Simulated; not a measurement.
Sc IV, 18 electrons, occupied as [Ar]. All-electron calculation, scalar-relativistic Kohn-Sham, r2SCAN, spin-polarised, spherical densities, finite nucleus; meta-GGA in the generalised Kohn-Sham scheme; Fermi nuclear charge, rms radius 3.5459 fm. Program: a radial shooting solver on a logarithmic mesh with Libxc functionals.

Unscreened Slater integrals over Kohn-Sham orbitals (eV). They are taken over the spin-up orbitals.

\begin{tabular}{lr}
integral & value \\ \hline
F0(3p,3p) & 21.743 \\
F2(3p,3p) & 11.014 \\
F0(3p,3s) & 22.420 \\
G1(3p,3s) & 14.983 \\
F0(3p,2p) & 29.439 \\
F2(3p,2p) & 5.6237 \\
G0(3p,2p) & 2.2166 \\
G2(3p,2p) & 2.2817 \\
F0(3p,2s) & 28.959 \\
G1(3p,2s) & 1.6984 \\
F0(3s,3s) & 23.171 \\
F0(3s,2p) & 30.724 \\
G1(3s,2p) & 2.4559 \\
F0(3s,2s) & 30.342 \\
G0(3s,2s) & 1.9733 \\
F0(2p,2p) & 81.019 \\
F2(2p,2p) & 37.952 \\
F0(2p,2s) & 75.543 \\
G1(2p,2s) & 44.148 \\
F0(2s,2s) & 71.954 \\
\end{tabular}

Cost: the calculation behind this took 0.09 s of wall time on one thread (processor not recorded).
